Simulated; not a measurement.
Isoelectronic series with 60 electrons, all held in the configuration [Xe] 4f4 6s2, which need not be the ground one along the series. Calculated with a radial shooting solver on a logarithmic mesh with Libxc functionals: scalar-relativistic Kohn-Sham, PBE, spin-polarised, spherical densities, finite nucleus; open shells are filled with parallel spins first (spin-orbit coupling, left out, can overturn this in heavy ions); Fermi nuclear charge, rms radius of each element as measured or else 0.836 A^(1/3) + 0.57 fm. Total energies (hartree) and mean radii <r> (bohr):

\begin{tabular}{lrrrr}
ion & E (hartree) & 4f up & 6s down & 6s up \\ \hline
Nd & -9623.5531 & 1.102 & 4.512 & 4.398 \\
Er8+ & -13059.6985 & 0.5931 & 2.054 & 2.046 \\
Os16+ & -17125.2715 & 0.4493 & 1.460 & 1.456 \\
Po24+ & -21865.5342 & 0.3672 & 1.146 & 1.144 \\
U32+ & -27342.6024 & 0.3122 & 0.9435 & 0.9423 \\
Fm40+ & -33644.4519 & 0.2721 & 0.7989 & 0.7980 \\
Hs48+ & -40892.0868 & 0.2414 & 0.6886 & 0.6880 \\
Lv56+ & -49260.3210 & 0.2171 & 0.6004 & 0.5999 \\
\end{tabular}

4f up drops below 6s up between Nd and Er8+.

Timing: 8 timed runs behind this took 0.27 to 0.29 s of wall time each (median 0.28 s), on one thread (processor not recorded).
